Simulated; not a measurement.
The numbers below are computed, except where a source is named.
Species: Ac XXXII. Configuration: [Ar] 3d10 4s2 4p5 4d10 4f12 5s1 (not the ground configuration).

Code: a radial shooting solver on a logarithmic mesh with Libxc functionals. Model: scalar-relativistic Kohn-Sham, AM05, spin-polarised, spherical densities, finite nucleus; open shells are filled with parallel spins first (spin-orbit coupling, left out, can overturn this in heavy ions); Fermi nuclear charge, rms radius 5.6697 fm.

Energy parts (eV):
| part | energy |
|---|---|
| total | -685502.29 |
| kinetic | 796461.81 |
| electron-nucleus | -1669705.03 |
| Hartree | 198458.37 |
| exchange-correlation | -10717.44 |

Orbitals (lengths in bohr, moments of r in powers of bohr; <r^-3> diverges for s and p1/2):
| orbital | occ. | eigenvalue (eV) | <r^2> | <r> | <r^-3> |
|---|---|---|---|---|---|
| 1s up | 1 | -107916.6 | 0.0002876 | 0.01434 | - |
| 1s down | 1 | -107915.0 | 0.0002876 | 0.01434 | - |
| 2s up | 1 | -20724.76 | 0.004312 | 0.06022 | - |
| 2s down | 1 | -20723.66 | 0.004311 | 0.06022 | - |
| 2p up | 3 | -17578.60 | 0.003788 | 0.05561 | 41310 |
| 2p down | 3 | -17577.26 | 0.003788 | 0.05561 | 41310 |
| 3s up | 1 | -5880.822 | 0.02754 | 0.1551 | - |
| 3s down | 1 | -5877.250 | 0.02752 | 0.1550 | - |
| 3p up | 3 | -4998.139 | 0.02912 | 0.1584 | 9936 |
| 3p down | 3 | -4994.391 | 0.02910 | 0.1584 | 9943 |
| 3d up | 5 | -4193.150 | 0.02414 | 0.1437 | 1139 |
| 3d down | 5 | -4189.999 | 0.02411 | 0.1437 | 1140 |
| 4s up | 1 | -2133.756 | 0.1242 | 0.3320 | - |
| 4s down | 1 | -2127.660 | 0.1242 | 0.3321 | - |
| 4p up | 3 | -1837.496 | 0.1415 | 0.3534 | 2710 |
| 4p down | 2 | -1831.541 | 0.1415 | 0.3535 | 2707 |
| 4d up | 5 | -1528.468 | 0.1503 | 0.3622 | 288.4 |
| 4d down | 5 | -1522.550 | 0.1503 | 0.3622 | 288.1 |
| 4f up | 7 | -1201.839 | 0.1410 | 0.3497 | 66.40 |
| 4f down | 5 | -1195.688 | 0.1410 | 0.3497 | 66.45 |
| 5s up | 1 | -1047.544 | 0.4391 | 0.6280 | - |
| 5s down | 0 | -1041.407 | 0.4401 | 0.6286 | - |

The highest occupied level is 5s up at -1047.5 eV. The density falls to 0.001 e/bohr^3 at r = 1.28 bohr. The spin density at the nucleus is 7077 e/bohr^3 (1s -12, 2s 6, 3s -40, 4s 22, 5s 7102). Summed over all electrons, <r^2> = 5.093 bohr^2, which gives a Langevin (diamagnetic) susceptibility term of -4.03 x 10^-6 cm^3/mol. Spin moment in Bohr magnetons: 4.

Run time: the run behind this needed 0.21 s (wall time) on one thread (processor not recorded).
